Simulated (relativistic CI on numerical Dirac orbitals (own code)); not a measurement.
Method of calculation: Dirac-Coulomb-Breit CI, orbitals from a KLI potential per configuration, model QED, valence Slater integrals scaled by 0.85, P86 correlation energy added to each configuration (own radial code, finite nucleus).

CI space (outside the closed core [Xe] 4f14 5d10): 6s²6p⁴, 6s²6p³6d, 6s6p⁵, 6s²6p³6f, 6s²6p³7s, 6p⁶, 6s²6p³7p, 6s6p⁴6d, 6s²6p³5f, 6s²6p³8s, 6s²6p³7d, 6s²6p³8p, 6s²6p³9s, 6s²6p³5g, 6s²6p³8d, 6s6p⁴6f, 6s²6p³9p, 6s²6p³7f, 6s²6p²5f6d, 6s²6p²6d6f, 6s6p⁴7s, 6p⁵7s, 6s6p³6d², 6p⁵6d, 6s²6p²6d², 6s²6p6d³, 6s²6p6d²6f, 6s²6p6d²7s, 6s²6p6d²7p, 6s6p²6d³, 6s²6p²5f², 6s²6p5f²6d, 6s²6p5f²6f, 6s²6p5f²7s, 6s²6p5f²7p, 6s6p²5f²6d, 6s²6p²7s², 6s²6p6d7s², 6s²6p6f7s², 6s²6p7s²7p, 6s6p²6d7s². Double excitations out of closed p, d and f shells are left out; levels of such configurations are missing from the list, as are those of other unlisted configurations, and high levels can miss mixing partners. These lack a partner that the ground configuration has and come out too high: 6s²6p³5f, 6s²6p³8s, 6s²6p³7d, 6s²6p³8p, 6s²6p³9s.

For a near-neutral ion this model can misplace configurations by up to about 10,000 cm⁻¹ (more where the count of f electrons changes) and terms by 10 to 25 % of their spread. Rates follow the energies as ν³ (E1, M1) or ν⁵ (E2), so they and the lifetimes can be off by large factors. The fine structure of a lone outer electron comes out too small, for d and f at times inverted, and misplaced configurations move strength between like terms.

Outline of the computed level scheme of Rn III. Lowest level of each configuration: 6s²6p⁴ ³P2 at 0.0000 eV; 6s²6p³6d ³D°2 at 13.1420 eV; 6s²6p³7s ⁵S°2 at 13.3665 eV; 6s6p⁵ ³P°2 at 16.0465 eV; 6s²6p³7p ⁵P1 at 16.4776 eV; 6s²6p³5f ³F3 at 19.0346 eV.

Some strong electric-dipole decays among the lowest 45 levels: 6s²6p³6d ³D°3 → 6s²6p⁴ ³P2 (1.3e+10 s⁻¹); 6s²6p³6d ³S°1 → 6s²6p⁴ ³P2 (5.8e+09 s⁻¹); 6s²6p³6d ³D°3 → 6s²6p⁴ ³P2 (5.2e+09 s⁻¹); 6s²6p³6d ³D°1 → 6s²6p⁴ ¹S0 (3.7e+09 s⁻¹); 6s²6p³7s ¹D°2 → 6s²6p⁴ ³P2 (2.4e+09 s⁻¹); 6s²6p³6d ³S°1 → 6s²6p⁴ ³P1 (2.2e+09 s⁻¹); 6s²6p³6d ³D°2 → 6s²6p⁴ ³P1 (2.0e+09 s⁻¹); 6s²6p³7s ¹D°2 → 6s²6p⁴ ¹D2 (1.9e+09 s⁻¹).

Rates of lines that live on the mixing of spin multiplicities can be off by large factors.

LS names give the leading component of a level, which can be under half, so a name can repeat, a term be missing and a line seem to break the LS rules.

The calculation behind this needed 23 s of wall time on one thread of Arm Neoverse V2. The host was shared, so the time is rough.
